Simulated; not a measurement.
C₆H₁₈Ga₂S₂⁺, that is (Me2Ga-mu-SMe)2 with one electron fewer. Total charge 1; doublet. Geometry PBE-D4/def2-SVP, that of the neutral singlet; atoms count from 1.

Cartesian coordinates in Å:
```
Ga 1.2602 0.3888 -0.9963
C 1.7989 2.2970 -1.0475
C 2.0478 -1.1358 -1.9911
S 1.1293 -0.2351 1.3518
C 1.6683 -1.9903 1.3492
Ga -1.2706 -0.3916 0.9842
C -2.0949 1.0958 2.0049
C -1.7680 -2.3117 0.9883
S -1.1432 0.2772 -1.3505
C -1.6517 2.0410 -1.3040
H 2.8964 2.3789 -0.9064
H 1.5438 2.7609 -2.0228
H 1.3097 2.8836 -0.2443
H 1.4247 -2.0483 -1.9046
H 2.1248 -0.8789 -3.0675
H 3.0669 -1.3736 -1.6223
H 1.3858 -2.4465 2.3166
H 1.2033 -2.5614 0.5252
H 2.7687 -2.0204 1.2409
H -3.1231 1.3091 1.6474
H -2.1555 0.8227 3.0781
H -1.4989 2.0267 1.9259
H -1.5266 -2.7897 1.9598
H -2.8593 -2.4141 0.8184
H -1.2468 -2.8713 0.1862
H -2.7482 2.0879 -1.1655
H -1.1551 2.5898 -0.4832
H -1.3866 2.5090 -2.2707
```

Estimate the Mulliken populations from the PBE0/def2-SVP orbitals of the program.


| atom | charge (e) | spin (α − β) |
| --- | --- | --- |
| Ga1 | 0.48 | -0.02 |
| C2 | -0.32 | 0.07 |
| C3 | -0.32 | 0.07 |
| S4 | -0.20 | 0.37 |
| C5 | -0.16 | -0.01 |
| Ga6 | 0.48 | -0.02 |
| C7 | -0.32 | 0.07 |
| C8 | -0.32 | 0.07 |
| S9 | -0.20 | 0.36 |
| C10 | -0.16 | -0.01 |
| H11 | 0.12 | 0.00 |
| H12 | 0.10 | 0.00 |
| H13 | 0.09 | 0.00 |
| H14 | 0.09 | 0.00 |
| H15 | 0.12 | 0.00 |
| H16 | 0.10 | 0.00 |
| H17 | 0.14 | 0.00 |
| H18 | 0.13 | 0.02 |
| H19 | 0.14 | 0.00 |
| H20 | 0.10 | 0.00 |
| H21 | 0.11 | 0.00 |
| H22 | 0.09 | 0.00 |
| H23 | 0.10 | 0.00 |
| H24 | 0.12 | 0.00 |
| H25 | 0.09 | 0.00 |
| H26 | 0.14 | 0.00 |
| H27 | 0.13 | 0.02 |
| H28 | 0.14 | 0.00 |
Mulliken values and Mayer orders depend strongly on the basis.

Where does the spin sit?

Summed by element: Ga -0.05, C 0.27, S 0.74, H 0.05, of 1 unpaired in all. Largest on single atoms: S4 0.37, S9 0.36, C3 0.07.

And the Mayer bond orders between bonded heavy atoms (over 0.3)?

Ga1–C2 0.99 (1.98 Å); Ga1–C3 0.99 (1.98 Å); Ga1–S4 0.53 (2.43 Å); Ga1–S9 0.53 (2.43 Å); S4–C5 0.97 (1.84 Å); S4–Ga6 0.53 (2.43 Å); Ga6–C7 0.99 (1.98 Å); Ga6–C8 0.99 (1.98 Å); Ga6–S9 0.53 (2.43 Å); S9–C10 0.97 (1.84 Å).
